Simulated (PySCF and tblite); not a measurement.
The numbers below are computed, except where a source is named.
System: C₆H₅N₃O, numbered as in [cH:1]1[cH:2][cH:3][n:4](-[c:5]2[n:6][cH:7][n:8][o:9]2)[cH:10]1.

Level: PBE0/pcSseg-1 + D3(BJ), IEF-PCM acetone on GFN2-xTB stationary points, with GFN2-xTB thermal terms. Rates follow Eyring's equation with the number of equivalent paths and no tunnelling. (PySCF 2.14 with density fitting, tblite 0.8.)

(1) What barrier does the rotation about the N4–C5 bond (torsion C3–N4–C5–N6 from 0° to 180°, rising) meet, and how fast is it at 298 K?

## Answers

(1) The electronic barrier is 7.1 kcal/mol and ΔG‡(298 K) 7.2 kcal/mol, over a Cs saddle with an imaginary mode of 94i cm⁻¹ (GFN2-xTB). With 2 equivalent paths, k is 6.6×10⁷ s⁻¹, a mean lifetime of the start of 15 ns against this motion.

Cost: the calculation behind this (15 atoms in its input) needed 59 s of wall time on one thread of Arm Neoverse V2, with a peak memory of 0.94 GiB. The host was shared with other jobs, which can slow a run.
